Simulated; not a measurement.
All-electron atom: Tm IV in [Xe] 4f12 (the NIST ground configuration). Calculated with a radial shooting solver on a logarithmic mesh with Libxc functionals: scalar-relativistic Kohn-Sham, Wu-Cohen GGA, spin-polarised, spherical densities, point nucleus; open shells are filled with parallel spins first (spin-orbit coupling, left out, can overturn this in heavy ions).

Local quantities along the radius. ELF = 1/(1 + alpha^2) is the electron localisation function; alpha = (tau - tau_W)/tau_unif compares the Pauli kinetic energy density with that of the uniform gas (summed over spins); s = |grad rho|/(2 (3 pi^2)^(1/3) rho^(4/3)) is the reduced gradient; r v_xc is r times the local exchange-correlation potential of spin up (hartree bohr); -r V(r) is the screened charge that the Kohn-Sham potential of spin up presents (atomic units). tau is taken from the large components.

r (bohr)     ELF    alpha       s    r v_xc  -r V(r)
0.0007259  0.999  0.02306   1.040  -0.09746    68.75
0.0009604  0.999  0.02349  0.8866   -0.1127    68.65
0.001261   0.999  0.02445  0.7744   -0.1302    68.53
0.001668   0.999  0.02619  0.6893   -0.1527    68.35
0.002207   0.999  0.02907  0.6293   -0.1809    68.13
0.002897   0.999  0.03355  0.5912   -0.2147    67.84
0.003833   0.998  0.04102  0.5703   -0.2562    67.45
0.005071   0.997  0.05367  0.5669   -0.3042    66.94
0.00671    0.994  0.07646  0.5810   -0.3569    66.29
0.008808   0.986   0.1192  0.6123   -0.4092    65.47
0.01165    0.957   0.2121  0.6612   -0.4591    64.41
0.01542    0.848   0.4239  0.7130   -0.5000    63.07
0.02024    0.578   0.8539  0.7135   -0.5303    61.46
0.02678    0.345    1.378  0.5649   -0.5600    59.42
0.03543    0.394    1.239  0.3394   -0.6254    56.95
0.04651    0.631   0.7641  0.2848   -0.7588    54.13
0.06154    0.743   0.5878  0.3795   -0.8681    50.68
0.08142    0.585   0.8420  0.4862   -0.9029    46.70
0.1077     0.344    1.380  0.3775   -0.9085    42.20
0.1414     0.514   0.9720  0.2132    -1.061    37.50
0.1871     0.732   0.6054  0.3422    -1.216    32.39
0.2475     0.520   0.9609  0.5569    -1.155    27.14
0.3249     0.252    1.723  0.3152    -1.071    22.05
0.4299     0.625   0.7748  0.1908    -1.347    17.13
0.5688     0.690   0.6707  0.4137    -1.422    12.67
0.7467     0.441    1.127  0.5890    -1.275    9.270
0.9879     0.360    1.333  0.5284    -1.167    6.813
1.307      0.572   0.8658  0.6160    -1.134    5.229
1.73       0.561   0.8840   1.062   -0.9817    4.289
2.27       0.249    1.738   2.133   -0.6179    3.672
3.004      0.023    6.581   5.206   -0.4762    3.481
3.974      0.000    52.18   16.87   -0.2366    3.237

On this mesh the ELF has minima near r = 0.031, 0.11, 0.32, 0.86 bohr, which separate the shells, and maxima near 0.062 (0.74), 0.19 (0.73), 0.49 (0.71), 1.5 (0.61).

Self-consistent cycle (total energy in hartree, residual of the potential): 1: -13540.91065, 2e+01; 2: -13560.60412, 7e+00; 3: -13564.34224, 1e+00; 4: -13564.04817, 2e+00; 5: -13564.79556, 1e-01; 6: -13564.80228, 9e-02; 7: -13564.80338, 4e-02; 8: -13564.80368, 8e-03; 9: -13564.80369, 9e-04; 10: -13564.80370, 3e-05; 11: -13564.80370, 7e-05; 12: -13564.80370, 1e-06; 13: -13564.80370, 3e-08; 14: -13564.80370, 2e-08; 15: -13564.80370, 7e-10.

Time and hardware: the calculation behind this took 0.29 s (wall time) on one thread of AMD EPYC 7R43. The host was shared, so the time is rough.
